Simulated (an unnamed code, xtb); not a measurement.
One start relaxed at several levels (xtb for GFN2-xTB, else the unnamed code in def2-TZVP with def2 ECPs; the unnamed code runs restricted): ZrF3Cl, start shape: square planar, trans Cl/F, F/F.

```xyz
5

Zr    -0.0823     0.0149     0.0227
F     -0.2003     1.6587    -1.4861
F     -2.2041     0.3999     0.6079
F      0.0356    -1.6289     1.5315
Cl     2.4510    -0.4447    -0.6760
```
Charge 0, spin multiplicity 1.

The start has about C2v symmetry, which a relaxation tends to keep; saddle points are then followed down their imaginary modes, and whether a run stops on one can hang on numerical noise. Bonds are judged by distance (1.2 times the sum of covalent radii, 1.32 for bridging hydrogen, 1.5 where pieces are held stiffly; atoms across a flat four-ring of two O, N, S or halogen bridges, and doubly bridged s-block atoms, are not joined).

| level | first stationary point | lowering from it (kcal/mol) | final structure | point group | Cl–Zr bonds (Å) | F–Zr bonds (Å) | lowest mode (cm⁻¹) | rough cost (core-s, shared machine) |
|---|---|---|---|---|---|---|---|---|
| GFN2-xTB | saddle of order 2, 132i, 57i cm⁻¹ | 35.0 | same bonds, tetrahedral | C3v | 2.244 | 1.840 | 130 | - |
| PBE | saddle of order 2, 165i, 64i cm⁻¹ | 48.5 | same bonds, tetrahedral | C3v | 2.351 | 1.904 | 127 | 100 |
| B3LYP (VWN5) | saddle of order 1 or more (164i, 35i cm⁻¹; values under 40i may be noise) | 48.9 | same bonds, tetrahedral | C3v | 2.357 | 1.901 | 130 | 200 |
